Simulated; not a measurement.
All-electron atom: Mo XXXIX in [He] 2s2.

Calculated with a radial shooting solver on a logarithmic mesh with Libxc functionals: Dirac Kohn-Sham, PBE, spin-unpolarised, spherical densities, point nucleus.

Energy parts (hartree):
| part | energy |
|---|---|
| total | -2194.26962 |
| kinetic | 2308.98734 |
| electron-nucleus | -4570.22330 |
| Hartree | 102.01783 |
| exchange-correlation | -35.05148 |

Orbitals (lengths in bohr, moments of r in powers of bohr; r(max) is where P^2 peaks; r(90%) holds 90 % of the orbital's charge):
orbital  occ.  eigenvalue (hartree)  r(90%)   r(max)
1s1/2       2             -849.3837  0.0626  0.02283
2s1/2       2             -201.5569   0.220   0.1242
2p1/2       0             -197.9022   0.194  0.09528
2p3/2       0             -193.1663   0.199  0.09872
3s1/2       0             -86.62172   0.477   0.3181

The highest occupied level is 2s1/2 at -5484.6 eV. The density falls to 0.001 e/bohr^3 at r = 0.48 bohr. For comparison, the ionisation energy in NIST's Atomic Spectra Database is 5548 eV (semi-empirical). In exact Kohn-Sham theory the highest level is minus the ionisation energy, but local and semilocal functionals leave it too shallow, through self-interaction and a potential that decays too fast; potentials with the right tail come closer.

Time and hardware: the run behind this took 0.03 s on one thread (processor not recorded).
